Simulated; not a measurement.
Reactions of `F[SiH2][AlH][GeH3]`.

Computed with an electronic-structure code on PBE0-D4/def2-TZVP structures; ΔE is electronic, products minus reactants. CBS: MP2 limit from def2 TZ/QZ plus the TZ coupled-cluster correction, frozen cores. This one scheme is used for every species. DFT in def2-TZVPP. For Ge outer-core shells are correlated without core-valence functions, which leaves a few kJ/mol of doubt a bond. Scalar relativity is left out up to krypton. One conformer a species, not always the lowest.

```
                                                                               reaction  PBE-D4 (kcal/mol)  CCSD/CBS(def2) (kcal/mol)  CCSD(T)/CBS(def2) (kcal/mol)
                                        `F[SiH2][AlH][GeH3]` → `[F][GeH]([AlH2])[SiH3]`               12.6                       14.6                          14.3
          `F[SiH2][AlH][GeH3]` + `CO[SiH2]Cl` → `F[SiH2]O[SiH2]Cl` + `[CH3][AlH][GeH3]`              -48.5                      -56.4                         -55.9
                              `F[SiH2][AlH][GeH3]` + H–F → `[F][AlH][GeH3]` + `F[SiH3]`              -41.3                      -47.1                         -46.4
                     `F[SiH2][AlH][GeH3]` + `N[SiH3]` → `F[SiH2][AlH][NH][SiH3]` + GeH₄              -16.4                      -19.0                         -19.3
                           `F[SiH2][AlH][GeH3]` + CH₃SH → `C[S][AlH][GeH3]` + `F[SiH3]`              -26.9                      -29.8                         -30.3
           `F[SiH2][AlH][GeH3]` + `O[SiH](F)F` → `F[SiH](F)[O][GeH3]` + `F[SiH2][AlH2]`                2.7                       -1.8                          -1.2
`F[SiH2][AlH][GeH3]` + `[CH3][Al]([F])[F]` → `[F][AlH][GeH3]` + `[CH3][Al]([F])[SiH2]F`                0.4                        0.8                           0.8
                                     `F[SiH2][AlH][GeH3]` → `[F][AlH][GeH3]` + `[SiH2]`               43.5                       39.1                          40.0
                         `F[SiH2][AlH][GeH3]` + `O=CO` → `O=CO[SiH2]F` + `[AlH2][GeH3]`              -16.9                      -24.3                         -23.8
                            `F[SiH2][AlH][GeH3]` + HCl → `[Cl][GeH3]` + `F[SiH2][AlH2]`               -6.1                       -8.6                          -8.0
```

Largest T1 diagnostic: 0.016, for `O=CO`.

Wall-clock times of runs on species here (2 to 12 atoms): PBE-D4/def2-TZVPP single point (24 runs), 0.2 to 4.1 s each on 2 to 4 threads; PBE0-D4/def2-TZVPP single point (24 runs), 0.15 to 5.5 s each on 2 to 4 threads; PBE0-D4/def2-TZVP relaxation (24 runs), 0.65 s to 2.4 min each on 2 to 4 threads; CCSD(T)/def2-TZVPP single point (24 runs), 0.25 s to 6.3 min each on 2 to 4 threads, plus one NVIDIA H100 GPU for one of the runs; PBE0-D4/def2-TZVP vibrational analysis (19 runs), 0.9 s to 3.6 min each on 2 to 4 threads. They ran on various AMD EPYC, Arm Neoverse and Intel Xeon processors (where recorded). Some hosts and some GPUs were shared with other jobs. The program was a development build.
